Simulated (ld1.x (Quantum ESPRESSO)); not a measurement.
# astatine: variants of one TM potential

Base potential:

```json
{
 "Element": "astatine",
 "Generator": "ld1.x (Quantum ESPRESSO) 7.5",
 "Type": "norm-conserving Troullier–Martins (Kleinman–Bylander form)",
 "Functional": "LDA (PZ)",
 "Relativity": "scalar-relativistic",
 "Frozen core": "[Xe] 4f14",
 "Valence charge": "17",
 "Reference configuration": "5d10 6s1.5 6p5.5",
 "Partial waves": "6p (bound): rc 1.65 bohr; 5d (bound): rc 1.90 bohr; 5f channel at 0.05 Ry: rc 1.85 bohr; 6s (bound): rc 1.40 bohr",
 "Local potential": "the s channel",
 "Core correction": "Bessel-smoothed model core, default radius (core density twice the valence density)"
}
```

Cutoffs, loose and tight: the cutoffs (Ry, on a coarse ladder) from which the occupation-weighted sum of valence levels, in a spherical-Bessel basis at the reference potential, stays within 10 and 1 mRy of its value at 400 Ry. They do not see the model core or the augmentation charge, which bear on the density cutoff. Test errors are all-electron minus pseudo excitation energies from the reference, over the configurations 5d10 6s2 6p5; 5d10 6s2 6p4; 5d10 6s2 6p3; 5d10 6s2 6p2; 5d10 6s2 6p1; 5d10 6s1 6p6; 5d10 6s1 6p5 (two spin-polarised tests are not counted in the largest error). A dash means not determined; rows that change the core or the reference have their own tests.

The default core radius of the base comes out at 0.78 bohr.

| change | outcome | cutoff, loose | cutoff, tight | bound ghosts | largest test error (meV) |
| --- | --- | --- | --- | --- | --- |
| base | generated | 100 Ry | 180 Ry | none | -8.1 |
| core correction Bessel-smoothed model core inside 0.62 bohr | generated | 100 Ry | 180 Ry | none | -8.2 |
| core correction Bessel-smoothed model core inside 0.80 bohr | generated | 100 Ry | 180 Ry | none | -8.1 |
| core correction Bessel-smoothed model core inside 0.98 bohr | generated | 100 Ry | 180 Ry | none | -8.0 |
| core correction Bessel-smoothed model core inside 1.18 bohr | generated | 100 Ry | 180 Ry | none | -8.0 |
| core correction Bessel-smoothed model core inside 1.32 bohr | generated | 100 Ry | 180 Ry | none | -7.9 |
| core correction Bessel-smoothed model core inside 1.54 bohr | generated | 100 Ry | 180 Ry | none | -7.8 |
| core correction Bessel-smoothed model core inside 1.62 bohr | generated | 100 Ry | 180 Ry | none | -7.7 |

**Question.** What comes out with this change to the base: core correction none?

**Answer.** outcome: generated; cutoff, loose: 100 Ry; cutoff, tight: 180 Ry; bound ghosts: none; largest test error (meV): +25.

Time and hardware: 9 timed runs behind this needed 2.9 to 3 s of wall time each (median 2.9 s), on one thread (processor not recorded).
